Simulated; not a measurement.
A set of 12 reactions (substitution), with CCSD(T)/CBS values in kJ/mol:

| reaction | ΔE |
| --- | --- |
| `[SiH3]SCC=S` + `[OH][AlH2]` → `[AlH2][O]CS[SiH3]` + `C=S` | 55.6 |
| `CCBSC` + `N=C(O)O` → `CN=C(O)O` + `CCBS` | 20.2 |
| `CCSC(C)C` + `N[Si](O)(F)Cl` → `CN[Si](O)(F)Cl` + `CSC(C)C` | 42.9 |
| `Cl[SiH2][CH2][GaH2]` + CH₃OH → `CO[CH2][GaH2]` + `[SiH3]Cl` | 132.8 |
| `S=CCCS` + `C=C(O)O` → `C=C(O)OC=S` + `CCS` | 18.8 |
| `CC(=N)[SiH3]` + `NC(O)O` → `CNC(O)O` + `N=C[SiH3]` | 61.5 |
| `CC(C)(C)[N]=[Ta]([NH2])([NH2])[OH]` + `CCN` → `CCNC(C)(C)C` + `[NH]=[Ta]([NH2])([NH2])[OH]` | 31.8 |
| `B[Se]C=O` + `N=C(N)O` → `N/C(O)=N\C=O` + `B[SeH]` | -60.4 |
| `C[BH][GeH2][F]` + `NC=O` → `CNC=O` + `[BH2][GeH2][F]` | 74.3 |
| `CN=CC(C)=N` + HBr → `C/N=C\Br` + `CC=N` | 36.4 |
| `BNCOC=C` + `C=C(N)O` → `C=COC(=C)N` + `BNCO` | 15.2 |
| `[CH3][InH][O][SiH3]` + `[NH2][GeH2][Cl]` → `C[NH][GeH2][Cl]` + `[SiH3][O][InH2]` | 71.1 |

Calculated with an electronic-structure code (gas phase, PBE0-D4/def2-TZVP geometries, no zero-point term in ΔE). CCSD(T)/CBS adds triple-zeta CCSD(T) − MP2 to the extrapolated MP2 energy (def2 sets, frozen cores). This one scheme is used for every species. Double bonds are as drawn, so ΔE can hold a change between cis and trans. DFT in def2-TZVPP. B3LYP here is the variant with VWN-RPA as its local correlation; programs differ in this. Elements past krypton have def2 core potentials. For Br, Ga, Ge, In, Se, Ta outer-core shells are correlated without core-valence functions, which leaves a few kJ/mol of doubt a bond. Scalar relativity is left out up to krypton. Each species was taken in one conformer, which may not be the lowest. Close contacts that the SMILES don't draw, and that count in the energies: S···Al 2.50 Å in `[AlH2][O]CS[SiH3]`; Ga···Cl 2.78 Å in `Cl[SiH2][CH2][GaH2]`.

**Question.** Give the mean, mean absolute and largest difference (level minus CCSD(T)/CBS, kJ/mol) for: PBE-D4, r2SCAN-D4, B3LYP-D4, r2SCAN, PBE0, B3LYP, HF/def2-TZVPP, MP2/def2-TZVPP, CCSD/def2-TZVPP, CCSD(T)/def2-TZVPP, HF/def2-QZVPP, SCS-MP2/def2-QZVPP, HF/CBS(def2), MP2/CBS(def2). (Estimate.)

**Answer.** Computed: 
```
             level  mean  mean absolute  largest
            PBE-D4  -3.9            5.7    -18.3
         r2SCAN-D4  -3.0            5.3    -18.4
          B3LYP-D4  -4.7            5.0    -14.6
            r2SCAN  -3.2            5.6    -18.9
              PBE0  -3.6            5.1    -12.6
             B3LYP  -5.8            6.3    -21.8
     HF/def2-TZVPP  -7.2            9.2    -29.4
    MP2/def2-TZVPP   2.9            3.3     12.5
   CCSD/def2-TZVPP  -2.1            2.8     -8.3
CCSD(T)/def2-TZVPP  -1.8            2.3     -5.0
     HF/def2-QZVPP  -7.1            9.1    -29.8
SCS-MP2/def2-QZVPP   0.7            2.6      9.4
      HF/CBS(def2)  -7.0            9.1    -29.8
     MP2/CBS(def2)   4.6            5.0     12.0
```

The largest T1 diagnostic in the set is 0.018, for `[NH]=[Ta]([NH2])([NH2])[OH]` (customary mark 0.02).

CCSD(T)/CBS is a level of theory with its own doubt, and the functionals carry their triple-zeta basis error, so these figures describe this set and don't rank the functionals.

Wall times of runs on species here (2 to 23 atoms): PBE-D4/def2-TZVPP single point (48 runs), 0.35 to 9 s each on 2 to 6 threads, plus one NVIDIA H100 GPU for 3 of the runs; B3LYP-D4/def2-TZVPP single point (48 runs), 0.4 to 13 s each on 2 to 6 threads, plus one NVIDIA H100 GPU for 3 of the runs; r2SCAN-D4/def2-TZVPP single point (48 runs), 0.55 to 11 s each on 2 to 6 threads, plus one NVIDIA H100 GPU for 3 of the runs; CCSD(T)/def2-QZVPP single point (8 runs), 6.5 s to 3.2 min each on 2 threads, plus one NVIDIA H100 GPU for 2 of the runs; PBE0-D4/def2-TZVP relaxation (48 runs), 1.9 s to 2.6 min each on 2 to 6 threads, plus one NVIDIA H100 GPU for 4 of the runs; CCSD(T)/def2-TZVPP single point (48 runs), 0.89 s to 17 min each on 2 to 6 threads, plus one NVIDIA H100 GPU for 6 of the runs. They ran on various AMD EPYC, Arm Neoverse and Intel Xeon processors (where recorded). Some hosts and some GPUs were shared with other jobs. The program was a development build.
